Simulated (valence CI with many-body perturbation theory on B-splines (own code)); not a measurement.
Energy levels of Fr⁴⁷⁺

Computed by valence CI with perturbative core correlation (CI+MBPT): four valence electrons over a frozen Dirac-Fock core [Kr], radial functions for each j: 9 s, 9 p, 10 d, 8 f, 5 g, 3 h, 1 i, with the one-electron correlation potential Σ1 (screened to all orders), the two-electron term Σ2, the three-electron term Σ3, Breit, model QED; selected single and double excitations, second order for the rest (own B-spline code, finite nucleus).

No measured spectrum was set against this ion. As an estimate, large intervals hold to a few tenths of a per cent, small ones and those within an open d or f shell to about a per cent. The list stops below the first excitations out of the core. Only levels of the ground parity were solved; by the run's estimate the other parity begins above the list, which can be wrong where configurations are misplaced.

Levels 1 to 31 of 31, with energies above the lowest level, (4d3/2^4) J=0. "Leading %" is the weight of the configuration and term that name the level; weights of strongly mixed levels are sums over their largest components and can fall short. In the jj column 3d3/2^4 stands for four electrons in 3d with j = 3/2. Lifetimes count E1, E2, E3, M1 and M2 decay at the calculated energies, and are blank where another channel may lead or the interval is too uncertain; long ones can be off by a factor of two.

| No. | Configuration | Term | J | E (cm⁻¹) | Leading % | g | Leading jj | Lifetime |
| --- | --- | --- | --- | --- | --- | --- | --- | --- |
| 1 | 4d4 | 3P | 0 | 0 | 61 |  | 4d3/2^4 (99 %) |  |
| 2 | 4d4 | 5D | 1 | 312930 | 56 | 1.495 | 4d3/2^3 4d5/2 (99 %) | 1.36 μs |
| 3 | 4d4 | 3F | 4 | 363440 | 28 | 1.059 | 4d3/2^3 4d5/2 (99 %) |  |
| 4 | 4d4 | 5D | 2 | 374180 | 29 | 1.188 | 4d3/2^3 4d5/2 (97 %) | 275 μs |
| 5 | 4d4 | 3F | 3 | 386390 | 31 | 1.106 | 4d3/2^3 4d5/2 (98 %) |  |
| 6 | 4d4 | 5D | 0 | 661050 | 67 |  | 4d3/2^2 4d5/2^2 (99 %) | 584 ns |
| 7 | 4d4 | 5D | 2 | 661110 | 57 | 1.314 | 4d3/2^2 4d5/2^2 (97 %) | 798 ns |
| 8 | 4d4 | 3H | 4 | 675230 | 40 | 1.141 | 4d3/2^2 4d5/2^2 (99 %) | 1.34 μs |
| 9 | 4d4 | 5D | 3 | 680210 | 49 | 1.189 | 4d3/2^2 4d5/2^2 (97 %) | 1.36 μs |
| 10 | 4d4 | 3H | 5 | 698030 | 66 | 1.083 | 4d3/2^2 4d5/2^2 (100 %) | 2.74 μs |
| 11 | 4d4 | 1I | 6 | 712470 | 55 | 1.069 | 4d3/2^2 4d5/2^2 (100 %) | 6.10 ms |
| 12 | 4d4 | 3D | 1 | 715350 | 44 | 1.051 | 4d3/2^2 4d5/2^2 (98 %) | 1.43 μs |
| 13 | 4d4 | 3F | 3 | 727220 | 45 | 1.056 | 4d3/2^2 4d5/2^2 (99 %) | 2.08 μs |
| 14 | 4d4 | 3G | 4 | 732450 | 52 | 1.033 | 4d3/2^2 4d5/2^2 (99 %) |  |
| 15 | 4d4 | 3F | 2 | 737600 | 34 | 1.071 | 4d3/2^2 4d5/2^2 (98 %) | 4.44 μs |
| 16 | 4d4 | 3F | 2 | 786820 | 52 | 0.971 | 4d3/2^2 4d5/2^2 (98 %) | 1.18 μs |
| 17 | 4d4 | 3F | 4 | 805760 | 65 | 1.177 | 4d3/2^2 4d5/2^2 (98 %) | 4.33 μs |
| 18 | 4d4 | 1D | 2 | 854910 | 48 | 1.099 | 4d3/2^2 4d5/2^2 (97 %) | 20.1 μs |
| 19 | 4d4 | 1S | 0 | 920110 | 51 |  | 4d3/2^2 4d5/2^2 (93 %) | 4.00 μs |
| 20 | 4d4 | 5D | 4 | 1024000 | 41 | 1.176 | 4d3/2 4d5/2^3 (98 %) | 654 ns |
| 21 | 4d4 | 3F | 3 | 1027800 | 40 | 1.218 | 4d3/2 4d5/2^3 (98 %) | 586 ns |
| 22 | 4d4 | 3D | 1 | 1047400 | 46 | 1.036 | 4d3/2 4d5/2^3 (98 %) | 478 ns |
| 23 | 4d4 | 3G | 5 | 1055500 | 66 | 1.137 | 4d3/2 4d5/2^3 (100 %) | 1.17 μs |
| 24 | 4d4 | 3H | 6 | 1059700 | 55 | 1.085 | 4d3/2 4d5/2^3 (100 %) | 1.41 μs |
| 25 | 4d4 | 3F | 2 | 1085000 | 45 | 1.060 | 4d3/2 4d5/2^3 (98 %) | 752 ns |
| 26 | 4d4 | 3D | 3 | 1093200 | 37 | 1.087 | 4d3/2 4d5/2^3 (99 %) | 1.00 μs |
| 27 | 4d4 | 1S | 0 | 1120200 | 70 |  | 4d3/2 4d5/2^3 (91 %) | 1.28 μs |
| 28 | 4d4 | 3P | 1 | 1148300 | 87 | 1.395 | 4d3/2 4d5/2^3 (99 %) | 840 ns |
| 29 | 4d4 | 3F | 3 | 1149900 | 63 | 1.057 | 4d3/2 4d5/2^3 (100 %) | 1.17 μs |
| 30 | 4d4 | 1G | 4 | 1154100 | 62 | 1.051 | 4d3/2 4d5/2^3 (98 %) | 1.08 μs |
| 31 | 4d4 | 1D | 2 | 1165800 | 56 | 1.117 | 4d3/2 4d5/2^3 (94 %) | 1.17 μs |

The ionisation energy to 4d3 4F_3/2 of the next ion comes out as 2565.6 eV (NIST: 2564 ± 4 eV (theoretical)). All 31 levels together are meant to be complete up to 1345000 cm⁻¹.

Time and hardware: the run behind this took 2.2 min of wall time on one thread of Arm Neoverse V1. The host was shared, so the time is rough.
